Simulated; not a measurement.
Species: the zinc ion Zn4+. Configuration: [Ar] 3d8. All-electron calculation, non-relativistic Kohn-Sham, PBE, spin-unpolarised, spherical densities, point nucleus. Program: a radial shooting solver on a logarithmic mesh with Libxc functionals.

Unscreened Slater integrals over Kohn-Sham orbitals (eV). Empty in this configuration: 4s.

F0(3d,3d): 32.506
F2(3d,3d): 15.319
F4(3d,3d): 9.5860
F0(3d,3p): 33.608
F2(3d,3p): 16.058
G1(3d,3p): 19.674
G3(3d,3p): 12.066
F0(3d,3s): 34.013
G2(3d,3s): 14.933
F0(3d,2p): 44.673
F2(3d,2p): 9.3001
G1(3d,2p): 7.1753
G3(3d,2p): 4.0845
F0(3d,4s): 16.353
G2(3d,4s): 1.7468
F0(3p,3p): 35.059
F2(3p,3p): 17.578
F0(3p,3s): 35.476
G1(3p,3s): 23.492
F0(3p,2p): 47.544
F2(3p,2p): 9.6578
G0(3p,2p): 3.7136
G2(3p,2p): 3.9284
F0(3p,4s): 16.538
G1(3p,4s): 1.2467
F0(3s,3s): 35.938
F0(3s,2p): 47.833
G1(3s,2p): 3.9479
F0(3s,4s): 16.584
G0(3s,4s): 0.91498
F0(2p,2p): 124.37
F2(2p,2p): 58.834
F0(2p,4s): 18.023
G1(2p,4s): 0.49884
F0(4s,4s): 13.047

Derived for the open shells (J is the average intra-shell exchange parameter used in DFT+U). 3d: Racah B = F2/49 - 5 F4/441 = 0.2040 eV, C = 35 F4/441 = 0.7608 eV, C/B = 3.73, F4/F2 = 0.626, J = (F2 + F4)/14 = 1.779 eV.

The run behind this took 0.11 s (wall time) on one thread of Arm Neoverse N1. The host was shared, so the time is rough.
